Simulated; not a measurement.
Cost and result up the ladder for InCl2(OiPr) (C3H7Cl2InO) (14 atoms). Charge 0, multiplicity 1. Geometry: PBE0-D4/def2-SVP.

```tsv
atom	x (Å)	y (Å)	z (Å)
In1	-1.849	1.637	0.636
Cl2	-1.424	3.312	-0.936
Cl3	-3.361	2.060	2.346
O4	-0.997	-0.146	0.524
C5	0.072	-0.423	-0.364
C6	0.387	-1.900	-0.216
C7	1.275	0.458	-0.071
H8	-0.246	-0.239	-1.411
H9	0.716	-2.115	0.812
H10	1.182	-2.207	-0.913
H11	-0.510	-2.502	-0.419
H12	1.030	1.524	-0.225
H13	1.603	0.318	0.971
H14	2.121	0.223	-0.735
```

Hardware A = 2 threads of AMD EPYC 7R13 on a shared host and a share (18 GiB) of an NVIDIA H100 80GB HBM3; B = 2 threads of AMD EPYC 7R13 on a shared host. Times are rough, and most runs start from the orbitals of an earlier one. PBE0-D4/def2-TZVPD serves as the yardstick here, not as an exact answer. Differences are given only for rows in sets of like size (and for xTB, whose basis is part of the method), since another set adds its own error. Binding counts from free atoms at the same level (In doublet, Cl doublet, O triplet, C triplet, H doublet; other spins of the atoms weren't run), without zero-point energy or a counterpoise term.

In the def2 sets In takes a core potential; there is no spin–orbit coupling. B3LYP takes the VWN-RPA correlation. Correlated methods freeze 18 core orbitals; core or outer-core shells of In are correlated, in sets that lack core-valence functions. The rows differ in basis, and correlated rows in double-zeta sets carry the largest basis error.

Correlated methods converge slowly with the basis, most of all in double-zeta sets.

```json
{"level": "PBE-D4/def2-SVP [B]", "functions": "153", "wall time": "2.8 s", "binding energy per atom (eV)": "3.87", "difference from PBE0-D4/def2-TZVPD (eV)": "–"}
{"level": "PBE-D4/def2-TZVPD [A]", "functions": "362", "wall time": "3.3 s", "binding energy per atom (eV)": "3.84", "difference from PBE0-D4/def2-TZVPD (eV)": "0.06"}
{"level": "PBE0-D4/def2-SVP [B]", "functions": "153", "wall time": "4.2 s", "binding energy per atom (eV)": "3.80", "difference from PBE0-D4/def2-TZVPD (eV)": "–"}
{"level": "B3LYP-D4/def2-TZVPD [A]", "functions": "362", "wall time": "5 s", "binding energy per atom (eV)": "3.74", "difference from PBE0-D4/def2-TZVPD (eV)": "-0.04"}
{"level": "CCSD(T)/def2-SVP [A]", "functions": "153", "wall time": "5.5 s", "binding energy per atom (eV)": "3.60", "difference from PBE0-D4/def2-TZVPD (eV)": "–"}
{"level": "PBE0-D4/def2-TZVPD [A]", "functions": "362", "wall time": "6.5 s", "binding energy per atom (eV)": "3.78", "difference from PBE0-D4/def2-TZVPD (eV)": "0.00"}
{"level": "PBE0-D4/def2-TZVP [A]", "functions": "290", "wall time": "7.5 s", "binding energy per atom (eV)": "3.78", "difference from PBE0-D4/def2-TZVPD (eV)": "0.00"}
{"level": "MP2/def2-TZVP [A]", "functions": "290", "wall time": "8 s", "binding energy per atom (eV)": "3.71", "difference from PBE0-D4/def2-TZVPD (eV)": "-0.07"}
{"level": "PBE-D4/def2-TZVP (with forces) [A]", "functions": "290", "wall time": "8.5 s", "binding energy per atom (eV)": "3.84", "difference from PBE0-D4/def2-TZVPD (eV)": "0.06"}
{"level": "revPBE-D4/def2-TZVP [A]", "functions": "290", "wall time": "9 s", "binding energy per atom (eV)": "3.74", "difference from PBE0-D4/def2-TZVPD (eV)": "-0.04"}
{"level": "B3LYP-D4/def2-TZVP [A]", "functions": "290", "wall time": "9.5 s", "binding energy per atom (eV)": "3.74", "difference from PBE0-D4/def2-TZVPD (eV)": "-0.04"}
{"level": "r2SCAN-D4/def2-TZVP [A]", "functions": "290", "wall time": "9.5 s", "binding energy per atom (eV)": "3.79", "difference from PBE0-D4/def2-TZVPD (eV)": "0.01"}
```
